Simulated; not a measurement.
Exchange energies: the exact (Fock) value of the Kohn-Sham orbitals and density-functional approximations, in hartree. Species: Fe3+ [Ar] 3d5; Mg [Ne] 3s2; Md55+ [Kr] 4d10; Rh4+ [Kr] 4d5. All-electron calculation, non-relativistic Kohn-Sham, exchange-only B88, spin-polarised, spherical densities, point nucleus. Program: a radial shooting solver on a logarithmic mesh with Libxc functionals. Every spin shell is full or empty, so the densities are truly spherical. Functionals are evaluated on that one density, not self-consistently.

| functional | Fe3+ | Mg | Md55+ | Rh4+ |
|---|---|---|---|---|
| exact | -53.6200 | -15.9426 | -386.523 | -132.591 |
| LDA | -50.126 | -14.586 | -370.00 | -125.76 |
| PBE | -53.381 | -15.886 | -385.03 | -131.96 |
| PBEsol | -52.065 | -15.374 | -378.86 | -129.40 |
| PW86 | -53.758 | -16.078 | -385.14 | -132.36 |
| G96 | -53.766 | -15.975 | -388.36 | -132.99 |
| TPSS | -53.668 | -16.018 | -385.01 | -132.23 |
| revTPSS | -53.277 | -15.919 | -382.99 | -131.36 |
| SCAN | -53.773 | -16.001 | -386.53 | -132.83 |
| MS2 | -53.516 | -16.002 | -383.97 | -131.84 |
| Tao-Mo | -53.389 | -15.975 | -383.33 | -131.52 |

Time and hardware: 4 timed runs behind this took 0.18 to 0.26 s of wall time each, on one thread (processor not recorded).
